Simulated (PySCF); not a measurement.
**C2H9NO3Si3: full NMR table**

| Quantity | Value |
| --- | --- |
| Formula | C2H9NO3Si3 |
| SMILES | C/N=C/[SiH]1O[SiH2]O[SiH2]O1 |
| InChI | InChI=1S/C2H9NO3Si3/c1-3-2-9-5-7-4-8-6-9/h2,9H,7-8H2,1H3/b3-2+ |
| Point group of the computed structure | C1 |
| Degrees of unsaturation | 2 |
| Carbon signals | 2 |
| Proton signals | 5 |

Structure with atom numbers: `[CH3:1]/[N:2]=[CH:3]/[SiH:4]1[O:5][SiH2:6][O:7][SiH2:8][O:9]1`. Each H is labelled by its parent atom. Ha(Si6), Ha(Si8) are cis to C3 on the ring; Hb(Si6), Hb(Si8) are trans to C3 on the ring.

PySCF 2.14 calculation with PBE0/pcSseg-1 with gauge-including orbitals and geometry from PBE0-D3(BJ)/def2-SVP; in vacuum, one computed conformer, no relativistic terms, equivalent nuclei averaged.

Shifts are taken against calculated references (same method and geometry level): 1H (31.27 ppm), 13C (184.41 ppm), 29Si (351.99 ppm) vs TMS; NH3 for 15N (265.67 ppm); 17O (334.56 ppm) vs H2O.

```tsv
carbon	δC, type	δH (multiplicity)	HMBC from (2–3 bonds)	span of the C tensor (ppm)
C1	57.5, CH3	3.70 (s)	H(C3)	81
C3	179.6, CH	8.38 (d)	H(Si4), H(C1)	186
```

Other nuclei:
```
          atoms  nucleus                                                   environment  δ (ppm)  σ (ppm)
Hb(Si6)/Hb(Si8)       1H     hydrogen on a silicon bonded to 2 O, in a 6-membered ring     5.27    26.00
Ha(Si6)/Ha(Si8)       1H     hydrogen on a silicon bonded to 2 O, in a 6-membered ring     5.24    26.03
         H(Si4)       1H  hydrogen on a silicon bonded to C, 2 O, in a 6-membered ring     4.93    26.33
        Si6/Si8     29Si              silicon bonded to 2 O, 2 H, in a 6-membered ring    -32.9    384.9
            Si4     29Si             silicon bonded to C, 2 O, H, in a 6-membered ring    -38.9    390.9
             N2      15N                                                imine nitrogen    457.4   -191.8
          O5/O9      17O                   oxygen bonded to 2 Si, in a 6-membered ring     90.7    243.9
             O7      17O                   oxygen bonded to 2 Si, in a 6-membered ring     83.5    251.0
```

- Carbon types of the structure: 1 × CH, 1 × CH3, leaving 5 H on heteroatoms.
- δC 179.6: C=N carbon.
- δC 57.5: methyl carbon bonded to N; pulled downfield by the heteroatom.
- δH 5.27, 5.24: hydrogen on a silicon bonded to 2 O, in a 6-membered ring.
- δH 4.93: hydrogen on a silicon bonded to C, 2 O, in a 6-membered ring.
- δH 3.70: hydrogen on a methyl carbon bonded to N; its carbon carries N, which withdraws density.

Shifts are as computed. Against solution values, carbons near 30 ppm lie about +2 ppm off and those near 130 ppm about +5 ppm. Of 1211 compounds with measured shifts, 218 miss one by over three times the rms of a fit or turn the order of signals round; such compounds aren't used in these exercises. Experimental scales use liquid or dissolved standards, which lie at an offset from isolated NH3 (liquid NH3: subtract about 20 ppm) and H2O (liquid H2O: subtract about 36 ppm). Unscaled 15N shifts of sp2 nitrogen come out 20 to 40 ppm too high even then. Multiplicities follow the n + 1 count of equivalent neighbours, as no J values were calculated; m marks all less simple cases, F and P coupling included.

Run time: the PBE0/pcSseg-1 NMR shielding run behind this (18 atoms in its input) took 77 s (wall time) on one thread of Arm Neoverse N1, with a peak memory of 1 GiB. The host was shared with other jobs, which can slow a run.
